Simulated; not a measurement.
C12H27Cu3O3⁻, that is (CuOtBu)3 ring with one electron more. The state is a doublet with charge -1. Geometry PBE-D4/def2-SVP, that of the neutral singlet; atoms count from 1.

```xyz
45

Cu    1.186    0.143    0.827
O     0.433   -1.407    1.657
C     1.034   -2.700    1.488
C     2.425   -2.643    2.134
C     0.132   -3.714    2.205
C     1.146   -3.042   -0.005
Cu   -1.058   -0.864    0.587
O    -2.101    0.177   -0.631
C    -3.358    0.746   -0.225
C    -4.344   -0.416   -0.046
C    -3.186    1.516    1.093
C    -3.809    1.690   -1.347
Cu   -0.507    1.234   -0.601
O     1.257    1.799   -0.128
C     2.259    2.042   -1.127
C     3.559    2.383   -0.386
C     1.779    3.226   -1.978
C     2.448    0.792   -1.999
H     3.041   -1.872    1.621
H     2.341   -2.358    3.201
H     2.955   -3.615    2.066
H     0.537   -4.744    2.139
H     0.025   -3.442    3.273
H    -0.878   -3.705    1.745
H     0.136   -3.041   -0.470
H     1.605   -4.038   -0.174
H     1.762   -2.280   -0.529
H    -4.433   -0.991   -0.989
H    -5.352   -0.060    0.250
H    -3.970   -1.104    0.742
H    -2.440    2.330    0.962
H    -2.813    0.835    1.887
H    -4.137    1.970    1.440
H    -4.786    2.163   -1.120
H    -3.896    1.135   -2.302
H    -3.055    2.493   -1.484
H     4.390    2.598   -1.089
H     3.857    1.529    0.258
H     3.408    3.266    0.266
H     1.603    4.111   -1.335
H     2.515    3.497   -2.762
H     0.820    2.965   -2.473
H     2.773   -0.062   -1.366
H     1.488    0.514   -2.483
H     3.209    0.944   -2.792
```

Single mean-field runs in def2-TZVP are fitted with def2-universal-jkfit. The highest occupied level of the charge -1 doublet lies above zero (up to 1.65 eV). By energy differences it is unbound by 0.50 eV (vertical, against the charge 0 singlet, at PBE0-D4/def2-TZVP) and held by the finite basis.

Problem. Estimate the Mulliken populations of the heavy atoms from the PBE0/def2-TZVP orbitals of the program.

Solution. 
```csv
atom,charge (e),spin (α − β),d electrons
Cu1,0.08,0.21,9.81
O2,-0.52,-0.02,–
C3,0.33,0.04,–
C4,-0.24,-0.11,–
C5,-0.31,-0.05,–
C6,-0.28,-0.08,–
Cu7,-0.11,0.38,9.76
O8,-0.52,-0.02,–
C9,0.36,0.02,–
C10,-0.29,-0.07,–
C11,-0.27,-0.09,–
C12,-0.29,-0.07,–
Cu13,-0.10,0.38,9.76
O14,-0.53,-0.01,–
C15,0.35,0.03,–
C16,-0.27,-0.09,–
C17,-0.30,-0.07,–
C18,-0.28,-0.09,–
```
Mulliken values depend strongly on the basis.

Problem. Where does the spin sit?

Solution. Summed by element: Cu 0.97, O -0.05, C -0.64, H 0.73, of 1 unpaired in all. Largest on single atoms: Cu7 0.38, Cu13 0.38, Cu1 0.21.

Problem. And the Mayer bond orders between heavy atoms (over 0.3)?

Solution. Cu1–O2 0.51 (1.91 Å); Cu1–O14 0.51 (1.91 Å); O2–Cu7 0.48 (1.91 Å); Cu7–O8 0.49 (1.91 Å); Cu7–Cu13 0.40 (2.47 Å); O8–Cu13 0.49 (1.91 Å); Cu13–O14 0.49 (1.91 Å); O2–C3 0.84 (1.44 Å); C3–C4 0.96 (1.53 Å); C3–C5 0.97 (1.53 Å); C3–C6 0.99 (1.54 Å); O8–C9 0.82 (1.44 Å); C9–C10 0.97 (1.53 Å); C9–C11 0.99 (1.54 Å); C9–C12 0.97 (1.53 Å); O14–C15 0.84 (1.44 Å); C15–C16 0.96 (1.53 Å); C15–C17 0.97 (1.53 Å); C15–C18 0.98 (1.54 Å).
